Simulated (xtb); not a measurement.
C₁₆H₃₆HfO₄, SMILES CC([O][Hf]([O]C(C)(C)C)([O]C(C)(C)C)[O]C(C)(C)C)(C)C, multiplicity 1. All values are semi-empirical tight-binding results from xtb (GFN2-xTB unless named), good for trends rather than for accurate numbers. The structure is a stationary point at GFN2-xTB. The spin state was assumed, not searched. Other conformers were not sampled.

Optimised geometry:

Bond lengths (Å): Hf1–O2 1.886, Hf1–C3 2.791, Hf1–C6 2.920, Hf1–O7 1.887, Hf1–C8 2.790, Hf1–C10 2.921, Hf1–O12 1.887, Hf1–C13 2.791, Hf1–C16 2.922, Hf1–O17 1.886, Hf1–C18 2.790, Hf1–C19 2.919, Hf1–H30 2.466, Hf1–H36 2.465, Hf1–H47 2.463, Hf1–H50 2.462, O2–C3 1.397, C3–C4 1.540, C3–C5 1.541, C3–C6 1.540, C4–H22 1.087, C4–H23 1.087, C4–H24 1.087, C5–H25 1.088, C5–H26 1.089, C5–H27 1.091, C6–H28 1.091, C6–H29 1.089, C6–H30 1.093, O7–C8 1.397, C8–C9 1.540, C8–C10 1.540, C8–C11 1.541, C9–H31 1.087, C9–H32 1.087, C9–H33 1.087, C10–H34 1.091, C10–H35 1.089, C10–H36 1.093, C11–H37 1.088, C11–H38 1.089, C11–H39 1.091, O12–C13 1.397, C13–C14 1.541, C13–C15 1.540, C13–C16 1.540, C14–H40 1.088, C14–H41 1.089, C14–H42 1.091, C15–H43 1.087, C15–H44 1.087, C15–H45 1.087, C16–H46 1.089, C16–H47 1.093, C16–H48 1.091, O17–C18 1.397, C18–C19 1.540, C18–C20 1.541, C18–C21 1.540, C19–H49 1.089, C19–H50 1.093, C19–H51 1.091, C20–H52 1.091, C20–H53 1.088, C20–H54 1.089, C21–H55 1.087, C21–H56 1.087, C21–H57 1.087. Angles (°): O2–Hf1–C3 26.8, O2–Hf1–C6 55.0, O2–Hf1–O7 110.1, O2–Hf1–C8 102.0, O2–Hf1–C10 75.8, O2–Hf1–O12 109.1, O2–Hf1–C13 89.0, O2–Hf1–C16 82.0, O2–Hf1–O17 109.1, O2–Hf1–C18 134.6, O2–Hf1–C19 163.5, O2–Hf1–H30 74.1, O2–Hf1–H36 73.9, O2–Hf1–H47 64.0, O2–Hf1–H50 173.8, C3–Hf1–C6 31.2, C3–Hf1–O7 102.0, C3–Hf1–C8 106.5, C3–Hf1–C10 90.0, C3–Hf1–O12 134.6, C3–Hf1–C13 111.0, C3–Hf1–C16 93.8, C3–Hf1–O17 89.0, C3–Hf1–C18 111.0, C3–Hf1–C19 142.1, C3–Hf1–H30 47.8, C3–Hf1–H36 95.4, C3–Hf1–H47 72.7, C3–Hf1–H50 151.2, C6–Hf1–O7 75.8, C6–Hf1–C8 90.1, C6–Hf1–C10 88.8, C6–Hf1–O12 163.5, C6–Hf1–C13 142.1, C6–Hf1–C16 120.8, C6–Hf1–O17 81.9, C6–Hf1–C18 93.7, C6–Hf1–C19 120.7, C6–Hf1–H30 21.3, C6–Hf1–H36 104.0, C6–Hf1–H47 99.7, C6–Hf1–H50 121.3, O7–Hf1–C8 26.8, O7–Hf1–C10 55.0, O7–Hf1–O12 109.2, O7–Hf1–C13 134.6, O7–Hf1–C16 163.4, O7–Hf1–O17 109.2, O7–Hf1–C18 89.1, O7–Hf1–C19 81.9, O7–Hf1–H30 73.9, O7–Hf1–H36 74.1, O7–Hf1–H47 174.1, O7–Hf1–H50 63.7, C8–Hf1–C10 31.2, C8–Hf1–O12 89.0, C8–Hf1–C13 111.0, C8–Hf1–C16 142.1, C8–Hf1–O17 134.6, C8–Hf1–C18 111.0, C8–Hf1–C19 93.7, C8–Hf1–H30 95.5, C8–Hf1–H36 47.8, C8–Hf1–H47 151.5, C8–Hf1–H50 72.5, C10–Hf1–O12 81.9, C10–Hf1–C13 93.8, C10–Hf1–C16 120.8, C10–Hf1–O17 163.5, C10–Hf1–C18 142.2, C10–Hf1–C19 120.7, C10–Hf1–H30 104.1, C10–Hf1–H36 21.3, C10–Hf1–H47 121.6, C10–Hf1–H50 99.6, O12–Hf1–C13 26.8, O12–Hf1–C16 55.0, O12–Hf1–O17 110.1, O12–Hf1–C18 102.0, O12–Hf1–C19 75.9, O12–Hf1–H30 173.8, O12–Hf1–H36 63.8, O12–Hf1–H47 74.1, O12–Hf1–H50 74.0, C13–Hf1–C16 31.2, C13–Hf1–O17 101.9, C13–Hf1–C18 106.5, C13–Hf1–C19 90.1, C13–Hf1–H30 151.2, C13–Hf1–H36 72.6, C13–Hf1–H47 47.8, C13–Hf1–H50 95.5, C16–Hf1–O17 75.7, C16–Hf1–C18 89.9, C16–Hf1–C19 88.7, C16–Hf1–H30 121.3, C16–Hf1–H36 99.7, C16–Hf1–H47 21.3, C16–Hf1–H50 104.0, O17–Hf1–C18 26.8, O17–Hf1–C19 55.1, O17–Hf1–H30 63.7, O17–Hf1–H36 173.9, O17–Hf1–H47 73.6, O17–Hf1–H50 74.1, C18–Hf1–C19 31.2, C18–Hf1–H30 72.5, C18–Hf1–H36 151.3, C18–Hf1–H47 95.2, C18–Hf1–H50 47.9, C19–Hf1–H30 99.6, C19–Hf1–H36 121.4, C19–Hf1–H47 103.9, C19–Hf1–H50 21.4, H30–Hf1–H36 122.4, H30–Hf1–H47 103.4, H30–Hf1–H50 103.4, H36–Hf1–H47 103.6, H36–Hf1–H50 103.5, H47–Hf1–H50 122.3, Hf1–O2–C3 115.7, Hf1–C3–O2 37.5, Hf1–C3–C4 142.0, Hf1–C3–C5 101.4, Hf1–C3–C6 79.0, O2–C3–C4 108.9, O2–C3–C5 110.0, O2–C3–C6 109.7, C4–C3–C5 109.6, C4–C3–C6 109.9, C5–C3–C6 108.7, C3–C4–H22 109.9, C3–C4–H23 110.7, C3–C4–H24 109.5, H22–C4–H23 109.2, H22–C4–H24 108.3, H23–C4–H24 109.2, C3–C5–H25 110.6, C3–C5–H26 109.9, C3–C5–H27 109.0, H25–C5–H26 108.7, H25–C5–H27 109.3, H26–C5–H27 109.3, Hf1–C6–C3 69.8, Hf1–C6–H28 86.6, Hf1–C6–H29 162.1, Hf1–C6–H30 55.2, C3–C6–H28 109.9, C3–C6–H29 111.0, C3–C6–H30 108.4, H28–C6–H29 109.1, H28–C6–H30 108.8, H29–C6–H30 109.8, Hf1–O7–C8 115.6, Hf1–C8–O7 37.6, Hf1–C8–C9 142.1, Hf1–C8–C10 79.1, Hf1–C8–C11 101.3, O7–C8–C9 108.9, O7–C8–C10 109.7, O7–C8–C11 110.1, C9–C8–C10 109.9, C9–C8–C11 109.6, C10–C8–C11 108.7, C8–C9–H31 110.7, C8–C9–H32 109.5, C8–C9–H33 109.9, H31–C9–H32 109.2, H31–C9–H33 109.2, H32–C9–H33 108.3, Hf1–C10–C8 69.7, Hf1–C10–H34 86.7, Hf1–C10–H35 162.0, Hf1–C10–H36 55.2, C8–C10–H34 109.9, C8–C10–H35 111.0, C8–C10–H36 108.4, H34–C10–H35 109.1, H34–C10–H36 108.8, H35–C10–H36 109.8, C8–C11–H37 110.6, C8–C11–H38 109.9, C8–C11–H39 109.0, H37–C11–H38 108.7, H37–C11–H39 109.3, H38–C11–H39 109.3, Hf1–O12–C13 115.6, Hf1–C13–O12 37.5, Hf1–C13–C14 101.2, Hf1–C13–C15 142.1, Hf1–C13–C16 79.1, O12–C13–C14 110.0, O12–C13–C15 108.9, O12–C13–C16 109.7, C14–C13–C15 109.6, C14–C13–C16 108.7, C15–C13–C16 109.9, C13–C14–H40 110.6, C13–C14–H41 109.9, C13–C14–H42 109.0, H40–C14–H41 108.7, H40–C14–H42 109.3, H41–C14–H42 109.3, C13–C15–H43 109.6, C13–C15–H44 110.7, C13–C15–H45 109.9, H43–C15–H44 109.2, H43–C15–H45 108.3, H44–C15–H45 109.2, Hf1–C16–C13 69.7, Hf1–C16–H46 161.7, Hf1–C16–H47 55.0, Hf1–C16–H48 87.0, C13–C16–H46 111.0, C13–C16–H47 108.4, C13–C16–H48 109.9, H46–C16–H47 109.8, H46–C16–H48 109.1, H47–C16–H48 108.8, Hf1–O17–C18 115.6, Hf1–C18–O17 37.6, Hf1–C18–C19 79.0, Hf1–C18–C20 101.4, Hf1–C18–C21 142.0, O17–C18–C19 109.7, O17–C18–C20 110.0, O17–C18–C21 108.9, C19–C18–C20 108.7, C19–C18–C21 109.9, C20–C18–C21 109.6, Hf1–C19–C18 69.8, Hf1–C19–H49 161.9, Hf1–C19–H50 55.1, Hf1–C19–H51 86.7, C18–C19–H49 111.0, C18–C19–H50 108.3, C18–C19–H51 109.9, H49–C19–H50 109.8, H49–C19–H51 109.1, H50–C19–H51 108.8, C18–C20–H52 109.0, C18–C20–H53 110.6, C18–C20–H54 109.9, H52–C20–H53 109.3, H52–C20–H54 109.3, H53–C20–H54 108.7, C18–C21–H55 110.7, C18–C21–H56 109.9, C18–C21–H57 109.5, H55–C21–H56 109.2, H55–C21–H57 109.2, H56–C21–H57 108.3, Hf1–H30–C6 103.4, Hf1–H36–C10 103.5, Hf1–H47–C16 103.7, Hf1–H50–C19 103.6.

For metal compounds this method's bond lengths and energies can be far off.

Computed properties:
- point group as xtb finds it = S4
- orbital gap = 4.13 eV
- zero-point energy = 308.5 kcal/mol
- G − E(el) at 298.15 K (modified RRHO) = 272.6 kcal/mol

Problem. Give the atomic charges and the Wiberg bond orders between heavy atoms. (Estimate from the structure and the level; the computed values follow.)

Solution. charges (e) Hf1 1.07, O2 -0.55, C3 0.17, C4 -0.11, C5 -0.13, C6 -0.14, O7 -0.55, C8 0.17, C9 -0.11, C10 -0.14, C11 -0.13, O12 -0.55, C13 0.17, C14 -0.13, C15 -0.11, C16 -0.14, O17 -0.55, C18 0.17, C19 -0.14, C20 -0.13, C21 -0.11, H22 0.04, H23 0.03, H24 0.05, H25 0.04, H26 0.05, H27 0.08, H28 0.07, H29 0.05, H30 0.10, H31 0.03, H32 0.05, H33 0.04, H34 0.07, H35 0.05, H36 0.10, H37 0.04, H38 0.05, H39 0.08, H40 0.04, H41 0.05, H42 0.08, H43 0.05, H44 0.03, H45 0.04, H46 0.05, H47 0.10, H48 0.07, H49 0.05, H50 0.10, H51 0.07, H52 0.08, H53 0.04, H54 0.05, H55 0.03, H56 0.04, H57 0.05. Bond orders Hf1–O2 0.70, O2–C3 0.99, C3–C4 0.98, C3–C5 0.97, C3–C6 0.96, Hf1–O7 0.70, O7–C8 0.99, C8–C9 0.98, C8–C10 0.96, C8–C11 0.97, Hf1–O12 0.70, O12–C13 0.99, C13–C14 0.97, C13–C15 0.98, C13–C16 0.96, Hf1–O17 0.70, O17–C18 0.99, C18–C19 0.96, C18–C20 0.97, C18–C21 0.98.
